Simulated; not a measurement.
Results of a calculation; reference values are marked as such.
Species: the neptunium ion Np+. Configuration: [Rn] 5f4 6d1 7s1. Level of theory: scalar-relativistic Kohn-Sham, PBE, spin-polarised, spherical densities, point nucleus; open shells are filled with parallel spins first (spin-orbit coupling, left out, can overturn this in heavy ions) (a radial shooting solver on a logarithmic mesh with Libxc functionals).

Unscreened Slater integrals over Kohn-Sham orbitals (hartree). They are taken over the spin-up orbitals.

integral,value
"F0(6d,6d)",0.31577
"F2(6d,6d)",0.16528
"F4(6d,6d)",0.10910
"F0(6d,7s)",0.27182
"G2(6d,7s)",0.10673
"F0(6d,5f)",0.39012
"F2(6d,5f)",0.13083
"F4(6d,5f)",0.070711
"G1(6d,5f)",0.084763
"G3(6d,5f)",0.060960
"G5(6d,5f)",0.045213
"F0(6d,6p)",0.37585
"F2(6d,6p)",0.17078
"G1(6d,6p)",0.17973
"G3(6d,6p)",0.11229
"F0(7s,7s)",0.24760
"F0(7s,5f)",0.30944
"G3(7s,5f)",0.022708
"F0(7s,6p)",0.30128
"G1(7s,6p)",0.031425
"F0(5f,5f)",0.65990
"F2(5f,5f)",0.32248
"F4(5f,5f)",0.20832
"F6(5f,5f)",0.15208
"F0(5f,6p)",0.55732
"F2(5f,6p)",0.25567
"G2(5f,6p)",0.18273
"G4(5f,6p)",0.13242
"F0(6p,6p)",0.50739
"F2(6p,6p)",0.27702

Derived for the open shells (J is the average intra-shell exchange parameter used in DFT+U). 5f: F4/F2 = 0.646, F6/F2 = 0.472, J = (286 F2 + 195 F4 + 250 F6)/6435 = 0.02655 hartree. 6d: Racah B = F2/49 - 5 F4/441 = 0.002136 hartree, C = 35 F4/441 = 0.008659 hartree, C/B = 4.05, F4/F2 = 0.660, J = (F2 + F4)/14 = 0.01960 hartree.

Time and hardware: the run behind this needed 0.39 s of wall time on one thread (processor not recorded).
